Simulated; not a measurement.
Program: an electronic-structure code.

Input file:

```yaml
crystal:
  periodic: [false, false, false]
  atoms:
    - { symbol: B, position_ang: [0.840194, -1.619893, 1.429268] }
    - { symbol: C, position_ang: [-0.187702, -0.718827, 0.81977] }
    - { symbol: S, position_ang: [-0.917773, -0.249333, -0.472498] }
    - { symbol: O, position_ang: [-0.24691, 1.156683, -1.164862] }
    - { symbol: H, position_ang: [0.990194, -1.519893, 1.429268] }
basis:
  gaussian: { orbitals: "6-31G*" }
hamiltonian:
  xc: b3lyp
  dispersion: d4
neb:
  order_check: false
  images: 7
  f_tol: 0.05
  max_iterations: 8
  spring: 0.1
  final_atoms:
    - { symbol: B, position_ang: [0.72187275, -1.86026289, 1.56626235] }
    - { symbol: C, position_ang: [-0.22478192, -0.91636753, 0.88903273] }
    - { symbol: S, position_ang: [-0.65398015, -0.17975931, -0.40595922] }
    - { symbol: O, position_ang: [0.23348255, 1.28115155, -0.60511408] }
    - { symbol: H, position_ang: [-0.07659223, 1.67523817, -1.44422177] }
  initial_path: idpp
```

Launched with:

```bash
$ dft run input.yaml --threads 1 --pin off --max-ram 2048MiB --backend cpu --events-out ev --progress --plain --runs-dir out
```

Question: What happens when this is run, and what is wrong with the input?

Answer: The last atom was typed 0.18 Å from the first. The program accepted the input, but its numbers aren't properties of this system. The calculation hadn't finished when its time ran out.

```
WARN: NEB end point (image 0): max|allowed force component| = 1.398e3 eV/Å (the criterion of neb.relax_end_points is 1.000e-2). That is over neb.f_tol: it is no minimum, so the barrier can be far off. Relax it first
NEB end point (image 8): max|allowed force component| = 3.206e-3 eV/Å (the criterion of neb.relax_end_points is 1.000e-2)
NEB iter   1: max|band force component| = 1.469e1 eV/Å  barrier→ = 0.0000 eV  barrier← = 199.1557 eV  Δτ_max = 0.2000 Å  (505 SCF iters)
NEB iter   2: max|band force component| = 1.243e1 eV/Å  barrier→ = 0.0000 eV  barrier← = 199.1557 eV  Δτ_max = 0.2000 Å  (296 SCF iters)
NEB iter   3: max|band force component| = 1.845e1 eV/Å  barrier→ = 0.0000 eV  barrier← = 199.1557 eV  Δτ_max = 0.1013 Å  (289 SCF iters)
NEB iter   4: max|band force component| = 8.042e0 eV/Å  barrier→ = 0.0000 eV  barrier← = 199.1557 eV  Δτ_max = 0.2000 Å  (250 SCF iters)
NEB iter   5: max|band force component| = 6.804e0 eV/Å  barrier→ = 0.0000 eV  barrier← = 199.1557 eV  Δτ_max = 0.2000 Å  (272 SCF iters)
NEB iter   6: max|band force component| = 4.712e0 eV/Å  barrier→ = 0.0000 eV  barrier← = 199.1557 eV  Δτ_max = 0.2000 Å  (263 SCF iters)
Error: SIGTERM received: run cancelled behind 507 evaluations of the mean field
```

Cost: the B3LYP-D4/6-31G* path search behind this (5 atoms in its input) was stopped at its time limit after 90 s of wall time on one thread of Intel Xeon 6975P-C (Granite Rapids). The host was shared, and the program was a development build.
